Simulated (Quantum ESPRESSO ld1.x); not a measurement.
These are the eigenvalues of the occupied orbitals of an atom or ion with whole-number occupations (eV). All-electron calculation, scalar-relativistic Kohn-Sham, LDA (Slater exchange, VWN5 correlation), spin-polarised, spherical densities, point nucleus. Program: ld1.x of Quantum ESPRESSO 7.5.

1s up: -113569
1s down: -113568
2s up: -21630.2
2s down: -21630.0
2p up: -18132.1
2p down: -18131.9
3s up: -5871.74
3s down: -5871.53
3p up: -4898.07
3p down: -4897.84
3d up: -4042.67
3d down: -4042.45
4s up: -1903.48
4s down: -1903.13
4p up: -1583.36
4p down: -1582.97
4d up: -1258.02
4d down: -1257.59
4f up: -912.028
4f down: -911.567
5s up: -820.532
5s down: -818.826
5p up: -710.075
5p down: -708.279

Which element is it, and in what charge state? The configuration may be excited. Open shells, if any, are filled with parallel spins first.

Answer. Z = 91, protactinium, charge +24: Pa24+ in [Kr] 4d10 4f14 5s2 5p5. The list shows which subshells hold electrons but not how many an open one holds; the 1s level, -4173.6 hartree, gives Z - s = 91.4 by -(Z - s)^2/2, which with screening and relativity narrows Z to a few neighbours, and the depths of the outer levels then fix element, charge and occupations together.

The calculation behind this took 0.83 s on one thread (processor not recorded).
